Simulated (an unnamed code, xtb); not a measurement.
## C2H6AlFO: which of two structures lies lower

We compare a, a singlet given by its coordinates, with b, `[CH3][Al]([F])[CH2]O`, a singlet. Both are isolated molecules in the gas phase, relaxed with PBE-D3(BJ)/def2-SVP; the shapes shown needn't be the lowest conformers.

a (Å):

```yaml
atoms:
  - { symbol: C, position_ang: [0.7063, -1.4453, 0.8996] }
  - { symbol: C, position_ang: [0.1544, 1.9781, 0.4480] }
  - { symbol: Al, position_ang: [0.9731, 0.2609, -0.0052] }
  - { symbol: F, position_ang: [1.9723, 0.3377, -1.3721] }
  - { symbol: O, position_ang: [1.5115, 1.7948, 1.1558] }
  - { symbol: H, position_ang: [1.6626, -1.9922, 1.0333] }
  - { symbol: H, position_ang: [0.2425, -1.3139, 1.8987] }
  - { symbol: H, position_ang: [0.0361, -2.1024, 0.3061] }
  - { symbol: H, position_ang: [-0.5980, 2.1652, 1.2365] }
  - { symbol: H, position_ang: [0.2135, 2.8425, -0.2407] }
  - { symbol: H, position_ang: [2.1570, 2.4431, 0.8131] }
```

Close contacts (Å): C1–Al3 1.95, C2–Al3 1.96, C2–O5 1.54, Al3–F4 1.69, Al3–O5 2.00, C1–H6 1.11, C1–H7 1.11, C1–H8 1.11, C2–H9 1.11, C2–H10 1.11, O5–H11 0.98.

b (Å):

```xyz
11

C     0.9303   -1.3609    0.8392
C     0.7778    2.0745    0.3717
Al    0.6660    0.2069   -0.3005
F     0.3320   -0.0289   -1.9392
O     1.3750    2.1290    1.6805
H     1.3975   -1.0881    1.8075
H    -0.0405   -1.8556    1.0586
H     1.5716   -2.1218    0.3479
H    -0.1810    2.6494    0.3120
H     1.4645    2.6307   -0.3065
H     0.7380    1.7333    2.3017
```

Q: Which of the two would you expect CCSD(T)/def2-SVP + ΔMP2/def2-TZVPP electronic energies to favour?

A: Structure a; the calculation gives E(b) − E(a) = +29.4 kJ/mol.

How the difference moves with the method:

| level | geometry | E(b) − E(a) (kJ/mol) | departure from the last row (kJ/mol) | job, with rough time for the two |
| --- | --- | --- | --- | --- |
| PBE-D3(BJ)/def2-SVP | PBE-D3(BJ)/def2-SVP | +25.0 | −4.4 | optimisation, 62 s |
| HF/def2-SVP | PBE-D3(BJ)/def2-SVP | +26.9 | −2.5 | part of the CCSD(T) run |
| MP2/def2-SVP | PBE-D3(BJ)/def2-SVP | +35.3 | +5.9 | part of the CCSD(T) run |
| CCSD(T)/def2-SVP | PBE-D3(BJ)/def2-SVP | +34.7 | +5.3 | single point |
| CCSD(T)/def2-SVP + ΔMP2/def2-TZVPP | PBE-D3(BJ)/def2-SVP | +29.4 |  | single point, 40 s |

None of the levels shown reverses the order. The largest departure from CCSD(T)/def2-SVP + ΔMP2/def2-TZVPP is that of MP2/def2-SVP, 5.9 kJ/mol. Levels run at GFN2-xTB geometries aren't shown. The last row adds to CCSD(T) the change of the MP2 difference between the two basis sets, here −5.3 kJ/mol.

With harmonic frequencies from PBE-D3(BJ)/def2-SVP (ideal gas, rigid rotor, one conformer each, 298.15 K, 1 atm): on the last row, ΔE + ΔZPE = +28.5 kJ/mol. A mode under 50 cm⁻¹ makes harmonic enthalpies and free energies unreliable, so none is given.

The correlated steps freeze 9 core orbitals. Run with the unnamed code; the last row on 2 threads of AMD EPYC 7R43 64-Core Processor (Zen 3) on a shared host.
